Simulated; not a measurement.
Spin states of [BH3N]+, started from a rough xTB geometry. Each multiplicity (1, 3) was relaxed separately from this start (or a copy with other small noise):

```xyz
5

B      0.7990    -0.0801    -0.0390
N     -0.5173     0.0653     0.0083
H      1.9344    -0.2646    -0.0317
H     -0.9885     0.9521     0.1378
H     -1.2277    -0.6726    -0.0754
```

Charge 1. Energies are electronic, without zero-point terms. Only these multiplicities were tried. The multiplicity alone is fixed; the spatial state is the one that the search reached.

Give the order of the spin states from r2SCANh/def2-TZVP (unrestricted).

Singlet < triplet. The singlet lies lowest; the triplet follows 90.5 kcal/mol above it.

```json
[
 {"state": "singlet", "ΔE (kcal/mol)": "0.0", "<S²>": "0.00", "point group": "C2v", "bonding": "same bonds, linear", "Hessian": "minimum"},
 {"state": "triplet", "ΔE (kcal/mol)": "90.5", "<S²>": "2.01", "point group": "Cs", "bonding": "same bonds, bent, 119°", "Hessian": "minimum"}
]
```

- singlet: distances B1–N2 1.310 Å, B1–H3 1.170 Å; angles at B1 180°.
- triplet: distances B1–N2 1.540 Å, B1–H3 1.180 Å; angles at B1 119°.
